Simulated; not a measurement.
All-electron atom: Pd in [Kr] 4d9.5 5p0.5 (fractional occupations, a model configuration).

Method: scalar-relativistic Kohn-Sham, exchange-only PBE, spin-polarised, spherical densities, point nucleus; open shells are filled with parallel spins first (spin-orbit coupling, left out, can overturn this in heavy ions); computed with a radial shooting solver on a logarithmic mesh with Libxc functionals.

Energy parts (Ry):
| part | energy |
|---|---|
| total | -10086.84475 |
| kinetic | 10467.15143 |
| electron-nucleus | -24373.66577 |
| Hartree | 4102.36523 |
| exchange | -282.69564 |

Orbitals (lengths in bohr, moments of r in powers of bohr):
orbital  occ.  eigenvalue (Ry)      <r>      <r^4>
1s up       1        -1776.433  0.03185  4.882e-06
1s down     1        -1776.433  0.03185  4.882e-06
2s up       1        -259.4811   0.1383  0.0008748
2s down     1        -259.4756   0.1383  0.0008748
2p up       3        -232.6577   0.1206  0.0006269
2p down     3        -232.6535   0.1206  0.0006269
3s up       1        -46.87710   0.3794    0.04164
3s down     1        -46.87415   0.3794    0.04163
3p up       3        -38.06295   0.3788    0.04479
3p down     3        -38.05956   0.3788    0.04478
3d up       5        -24.06309   0.3577    0.04393
3d down     5        -24.05790   0.3577    0.04391
4s up       1         -6.41990   0.9458      1.560
4s down     1         -6.39443   0.9455      1.558
4p up       3         -3.90756    1.042      2.494
4p down     3         -3.88074    1.042      2.490
4d up       5         -0.42210    1.546      23.03
4d down   4.5         -0.39300    1.543      22.59
5p up     0.5         -0.08036    5.842       3583

The highest occupied level is 5p up at -1.093 eV. The density falls to 0.001 e/bohr^3 at r = 4.21 bohr. Spin moment in Bohr magnetons: 1. Summed over all electrons, <r^2> = 62.16 bohr^2, which gives a Langevin (diamagnetic) susceptibility term of -49.2 x 10^-6 cm^3/mol.

Cost: the calculation behind this needed 0.22 s of wall time on one thread (processor not recorded).
